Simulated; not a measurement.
A set of 12 reactions (substitution), with CCSD(T)/CBS values in kJ/mol:

```tsv
reaction	ΔE
`OCNBCl` + CH₃SH → `CSCO` + `NBCl`	-23.9
`CO[SiH](C)F` + `[O]=[Ta]([OH])([F])[F]` → `C[O][Ta](=[O])([F])[F]` + `C[SiH](O)F`	-9.4
`O[CH2][GeH2][SiH3]` + `PS` → `OCSP` + `[SiH3][GeH3]`	5.6
`[CH3][Al]([CH3])[C]#N` + `[OH][InH][Br]` → `C[O][InH][Br]` + `[CH3][AlH][C]#N`	104.0
`CC(O)O` + `O[SiH3]` → `CC(O)O[SiH3]` + H₂O	4.9
`BNCOC=C` + `O[Si](O)(O)S` → `C=CS[Si](O)(O)O` + `BNCO`	-10.8
`CN(C)[SiH2]O` + `CC[SiH2]S` → `CC[SiH2]SC` + `CN[SiH2]O`	-14.6
`CC(O)O` + H–F → `CC(O)F` + H₂O	-4.2
`C=CC1(C)CO1` + `BN` → `BNC=C` + `CC1CO1`	19.0
`CCCCO` + NH₃ → `NCCO` + `CC`	33.0
`FCC(F)CF` + `OC(F)F` → `FCC(F)OC(F)F` + `CF`	32.6
`C#CCCN` + CH₃NH₂ → `CNCN` + `C#CC`	8.7
```

Program: an electronic-structure code. Geometries: PBE0-D4/def2-TZVP. ΔE: electronic, gas phase. CCSD(T)/CBS is the MP2 limit (def2-TZVPP, def2-QZVPP) plus CCSD(T) − MP2 in def2-TZVPP, frozen cores. This one scheme is used for every species. DFT in def2-TZVPP. B3LYP here is the variant with VWN-RPA as its local correlation; programs differ in this. Elements past krypton have def2 core potentials. For Br, Ge, In, Ta outer-core shells are correlated without core-valence functions, which leaves a few kJ/mol of doubt a bond. Scalar relativity is left out up to krypton. One conformer a species, not always the lowest.

**Question.** Give the mean, mean absolute and largest difference (level minus CCSD(T)/CBS, kJ/mol) for: r2SCAN-D4, PBE0-D4, B3LYP-D4, ωB97X-V, ωB97M-V, B2PLYP, r2SCAN, PBE0, MP2/def2-TZVPP, CCSD/def2-TZVPP, CCSD(T)/def2-TZVPP, HF/def2-QZVPP, SCS-MP2/def2-QZVPP, MP2/CBS(def2). (An estimate is asked.)

**Answer.** Computed: 
| level | mean | mean absolute | largest |
| --- | --- | --- | --- |
| r2SCAN-D4 | -2.5 | 4.3 | -9.5 |
| PBE0-D4 | -1.9 | 3.0 | -9.4 |
| B3LYP-D4 | -3.1 | 4.1 | -8.9 |
| ωB97X-V | -1.1 | 4.3 | 8.3 |
| ωB97M-V | -0.5 | 2.6 | 5.4 |
| B2PLYP | -1.3 | 3.9 | -8.1 |
| r2SCAN | -2.4 | 4.7 | -10.7 |
| PBE0 | -1.5 | 4.2 | -12.8 |
| MP2/def2-TZVPP | 0.9 | 1.7 | 3.6 |
| CCSD/def2-TZVPP | 1.1 | 3.2 | 6.5 |
| CCSD(T)/def2-TZVPP | 0.5 | 2.3 | 4.5 |
| HF/def2-QZVPP | -1.3 | 8.8 | 20.0 |
| SCS-MP2/def2-QZVPP | 0.0 | 0.9 | 1.8 |
| MP2/CBS(def2) | 0.4 | 2.9 | 7.1 |

The largest T1 diagnostic in the set is 0.020, for `[O]=[Ta]([OH])([F])[F]` (customary mark 0.02).

CCSD(T)/CBS is a level of theory with its own doubt, and the functionals carry their triple-zeta basis error, so these figures describe this set and don't rank the functionals.

Wall times of runs on species here (2 to 15 atoms): PBE0-D4/def2-TZVPP single point (46 runs), 0.15 to 10 s each on 2 to 4 threads, plus one NVIDIA H100 GPU for 3 of the runs; wB97X-V/def2-TZVPP single point (46 runs), 0.4 to 18 s each on 2 to 4 threads, plus one NVIDIA H100 GPU for 3 of the runs; PBE0-D4/def2-TZVP relaxation (46 runs), 0.76 to 86 s each on 2 to 4 threads, plus one NVIDIA H100 GPU for 3 of the runs; PBE0-D4/def2-TZVP vibrational analysis (37 runs), 0.8 s to 4.9 min each on 2 to 4 threads. They ran on various AMD EPYC, Arm Neoverse and Intel Xeon processors (where recorded). Some hosts and some GPUs were shared, so the times are rough. The program was a development build.
